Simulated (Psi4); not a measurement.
F$_{4}$Ti, charge +1, doublet, at a GFN2-xTB geometry (such geometries of metal compounds can be far from the true shape) (the multiplicity is a formal guess).

Here is a job for Psi4.
```
memory 2 GB

molecule {
1 2
  Ti    0.00000000    0.00000000    0.00000000
  F     1.11216813    0.79984052   -1.03505710
  F     0.85175917   -1.07124651    1.03679470
  F    -1.12295623   -0.89058404   -0.94542868
  F    -0.84097107    1.16199002    0.94369108
}

set basis 3-21g
set reference uks

energy('pbe0')
print_variables()
```

Problem. What does this run give for the number of basis functions, total energy, nuclear repulsion energy, <S^2>?

Solution. 
```
Item                                 Value
-------------------------  ---------------
number of basis functions               65
total energy               -1241.816055 Ha
nuclear repulsion energy       335.8221 Eh
<S^2>                                0.772
```

These values belong to the state on which the SCF converged, which isn't shown to be the lowest.

Problem. Roughly what does it cost on one core?

Solution. very roughly 22 core-seconds.
